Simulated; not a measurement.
All-electron atom: the mendelevium ion Md64+ in [Kr] 4d1. Method: scalar-relativistic Kohn-Sham, r2SCAN, spin-polarised, spherical densities, finite nucleus; open shells are filled with parallel spins first (spin-orbit coupling, left out, can overturn this in heavy ions); meta-GGA in the generalised Kohn-Sham scheme; Fermi nuclear charge, rms radius 5.89 fm (estimated from 0.836 A^(1/3) + 0.57 fm); computed with a radial shooting solver on a logarithmic mesh with Libxc functionals.

Unscreened Slater integrals over Kohn-Sham orbitals (hartree). They are taken over the spin-up orbitals.

| integral | value |
|---|---|
| F0(4d,4d) | 3.3722 |
| F2(4d,4d) | 1.7087 |
| F4(4d,4d) | 1.1670 |
| F0(4d,4p) | 3.3496 |
| F2(4d,4p) | 1.7018 |
| G1(4d,4p) | 2.1016 |
| G3(4d,4p) | 1.3524 |
| F0(4d,4s) | 3.4465 |
| G2(4d,4s) | 1.7091 |
| F0(4d,3d) | 4.2919 |
| F2(4d,3d) | 1.3253 |
| F4(4d,3d) | 0.67674 |
| G0(4d,3d) | 0.41493 |
| G2(4d,3d) | 0.54131 |
| G4(4d,3d) | 0.43025 |
| F0(4p,4p) | 3.3394 |
| F2(4p,4p) | 1.7249 |
| F0(4p,4s) | 3.4317 |
| G1(4p,4s) | 2.2716 |
| F0(4p,3d) | 4.2138 |
| F2(4p,3d) | 1.2489 |
| G1(4p,3d) | 0.40182 |
| G3(4p,3d) | 0.41086 |
| F0(4s,4s) | 3.5380 |
| F0(4s,3d) | 4.3959 |
| G2(4s,3d) | 0.44795 |
| F0(3d,3d) | 7.5192 |
| F2(3d,3d) | 3.8596 |
| F4(3d,3d) | 2.4903 |

Derived for the open shells (J is the average intra-shell exchange parameter used in DFT+U). 4d: Racah B = F2/49 - 5 F4/441 = 0.02164 hartree, C = 35 F4/441 = 0.09262 hartree, C/B = 4.28, F4/F2 = 0.683, J = (F2 + F4)/14 = 0.2054 hartree.

Cost: the run behind this took 0.23 s on one thread (processor not recorded).
